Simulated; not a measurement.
Computed with an electronic-structure code on PBE0-D4/def2-TZVP structures; ΔE is electronic, products minus reactants. CCSD(T)/CBS adds triple-zeta CCSD(T) − MP2 to the extrapolated MP2 energy (def2 sets, frozen cores). This one scheme is used for every species, atoms too. DFT in def2-TZVPP. B3LYP here is the variant with VWN-RPA as its local correlation; programs differ in this. No spin–orbit coupling; open shells (•) take unrestricted orbitals. Spin–orbit coupling would lower the free atoms: a little for C, Si. Scalar relativity is left out up to krypton. One conformer a species, not always the lowest.

Reaction (atomization): `N[CH]([SiH3])[ZnH]` → C• + 7 H• + N• + Si• + Zn (atom)

```json
{"level": "PBE-D4", "ΔE (kJ/mol)": "3273.4", "difference from CCSD(T)/CBS": "32.8"}
{"level": "PBE0-D4", "ΔE (kJ/mol)": "3232.1", "difference from CCSD(T)/CBS": "-8.5"}
{"level": "B3LYP-D4", "ΔE (kJ/mol)": "3239.8", "difference from CCSD(T)/CBS": "-0.8"}
{"level": "ωB97X-V", "ΔE (kJ/mol)": "3273.0", "difference from CCSD(T)/CBS": "32.4"}
{"level": "ωB97M-V", "ΔE (kJ/mol)": "3255.8", "difference from CCSD(T)/CBS": "15.2"}
{"level": "B2PLYP", "ΔE (kJ/mol)": "3196.0", "difference from CCSD(T)/CBS": "-44.6"}
{"level": "PBE", "ΔE (kJ/mol)": "3250.6", "difference from CCSD(T)/CBS": "10.0"}
{"level": "PBE0", "ΔE (kJ/mol)": "3212.8", "difference from CCSD(T)/CBS": "-27.8"}
{"level": "B3LYP", "ΔE (kJ/mol)": "3202.9", "difference from CCSD(T)/CBS": "-37.7"}
{"level": "HF/def2-TZVPP", "ΔE (kJ/mol)": "2288.1", "difference from CCSD(T)/CBS": "-952.5"}
{"level": "MP2/def2-TZVPP", "ΔE (kJ/mol)": "3167.9", "difference from CCSD(T)/CBS": "-72.7"}
{"level": "CCSD/def2-TZVPP", "ΔE (kJ/mol)": "3107.9", "difference from CCSD(T)/CBS": "-132.7"}
{"level": "CCSD(T)/def2-TZVPP", "ΔE (kJ/mol)": "3151.9", "difference from CCSD(T)/CBS": "-88.7"}
{"level": "MP2/def2-QZVPP", "ΔE (kJ/mol)": "3221.6", "difference from CCSD(T)/CBS": "-19.0"}
{"level": "MP2/CBS(def2)", "ΔE (kJ/mol)": "3256.6", "difference from CCSD(T)/CBS": "16.0"}
{"level": "CCSD/CBS(def2)", "ΔE (kJ/mol)": "3196.6", "difference from CCSD(T)/CBS": "-44.0"}
{"level": "CCSD(T)/CBS", "ΔE (kJ/mol)": "3240.6", "difference from CCSD(T)/CBS": "0"}
```

Largest T1 diagnostic among the species: 0.017.

In def2-TZVPP, CCSD(T) changes the Hartree–Fock value by +863.7 kJ/mol (the triples alone add +44.0 kJ/mol) and MP2 by +879.8 kJ/mol; breaking electron pairs costs correlation energy, which Hartree–Fock lacks. The D4 term adds +36.9 kJ/mol with B3LYP and +19.3 kJ/mol with PBE0; it sums over pairs of atoms, weighted by their polarisabilities, and B3LYP, whose exchange is more repulsive, gets the larger term.

For atomizations the MP2-based limit and the directly extrapolated one differ by several kJ/mol either way, and by 10 to 25 for some Ge, Se and Sn compounds, so smaller differences from it don't rank the levels.

Wall-clock times of runs on species here (11 atoms): PBE-D4/def2-TZVPP single point, 3 s; PBE0-D4/def2-TZVPP single point, 4 s; B3LYP-D4/def2-TZVPP single point, 6.5 s; wB97X-V/def2-TZVPP single point, 10 s; wB97M-V/def2-TZVPP single point, 15 s; PBE0-D4/def2-TZVP relaxation, 33 s. They ran on 4 threads of Arm Neoverse V1. The hosts were shared, so the times are rough. The program was a development build.
